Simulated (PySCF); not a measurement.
B(F)(SeH)2 (BFH₂Se₂), SMILES [SeH]B(F)[SeH]. Atoms are numbered in the order given.

```xyz
6

B      0.6436    -0.0026     0.0000
F      1.9716     0.0084     0.0000
Se    -0.3350    -1.6950     0.0000
H      0.8878    -2.5221     0.0000
Se    -0.2600     1.7331     0.0000
H     -1.6204     1.1637     0.0000
```
Charge 0, spin multiplicity 1.

Geometry: B3LYP-D3(BJ)/def2-SVP. The structure was generated by enumeration, and PubChem lists no compound with its InChIKey, so it may never have been made. The values are those of a single conformer.

Calculation: PBE/def2-TZVP (PySCF).

Atomic charges (e):

```
atom  Mulliken  meta-Löwdin    IAO
----  --------  -----------  -----
B1        0.17            ?   0.12
F2       -0.18            ?  -0.28
Se3      -0.13            ?   0.00
H4        0.12            ?   0.08
Se5      -0.11            ?   0.02
H6        0.12            ?   0.07
```

Problem. Some entries are withheld; supply them. (The exact figures need the calculation; the answer reports its results.)

Solution. 
- B1, meta-Löwdin: 0.11
- F2, meta-Löwdin: -0.25
- Se3, meta-Löwdin: -0.02
- H4, meta-Löwdin: 0.09
- Se5, meta-Löwdin: 0.00
- H6, meta-Löwdin: 0.08

Computed Mayer and Wiberg (Löwdin basis) orders of the bonds:
```csv
bond,Mayer,Wiberg
B1–F2,1.22,2.11
B1–Se3,1.31,1.89
Se3–H4,0.94,0.96
B1–Se5,1.29,1.89
Se5–H6,0.95,0.97
```
